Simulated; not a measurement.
Reactions of molybdenum dichloride dioxide (`[O]=[Mo](=[O])([Cl])[Cl]`).

Calculated with an electronic-structure code (gas phase, PBE0-D4/def2-TZVP geometries, no zero-point term in ΔE). CCSD(T)/CBS adds triple-zeta CCSD(T) − MP2 to the extrapolated MP2 energy (def2 sets, frozen cores). This one scheme is used for every species. Double bonds are as drawn, so ΔE can hold a change between cis and trans. Functionals use def2-TZVPP. def2 core potentials past Kr. For Mo outer-core shells are correlated without core-valence functions, which leaves a few kJ/mol of doubt a bond. One conformer a species, not always the lowest.

| reaction | CCSD(T)/CBS(def2) (kcal/mol) |
| --- | --- |
| `[O]=[Mo](=[O])([Cl])[Cl]` + H₂O → `[O]=[Mo](=[O])([OH])[Cl]` + HCl | 8.3 |
| `[O]=[Mo](=[O])([Cl])[Cl]` + CH₄ → `[CH3][Mo](=[O])(=[O])[Cl]` + HCl | 31.5 |
| `[O]=[Mo](=[O])([Cl])[Cl]` + `C[SiH2]/C(F)=C\F` → `[O]=[Mo](=[O])([F])[Cl]` + `C[SiH2]/C(Cl)=C\F` | -6.3 |
| `[O]=[Mo](=[O])([Cl])[Cl]` + `CC(O)Cl` → `[O]=[Mo](=[O])([OH])[Cl]` + `CC(Cl)Cl` | 7.8 |
| `[O]=[Mo](=[O])([Cl])[Cl]` + H–F → `[O]=[Mo](=[O])([F])[Cl]` + HCl | ? |

**Question.** Fill in the missing values. (Estimate.)

**Answer.** The program gave: `[O]=[Mo](=[O])([Cl])[Cl]` + H–F → `[O]=[Mo](=[O])([F])[Cl]` + HCl: +4.0 kcal/mol.

Largest T1 diagnostic: 0.025, for `[CH3][Mo](=[O])(=[O])[Cl]`.

Wall times of runs on species here (2 to 12 atoms): PBE0-D4/def2-TZVPP single point (12 runs), 0.15 to 11 s each on 2 to 4 threads, plus one NVIDIA H100 GPU for one of the runs; PBE0-D4/def2-TZVP vibrational analysis (9 runs), 0.8 s to 3.3 min each on 2 to 4 threads. They ran on various AMD EPYC, Arm Neoverse and Intel Xeon processors (where recorded). Some hosts and some GPUs were shared with other jobs. The program was a development build.
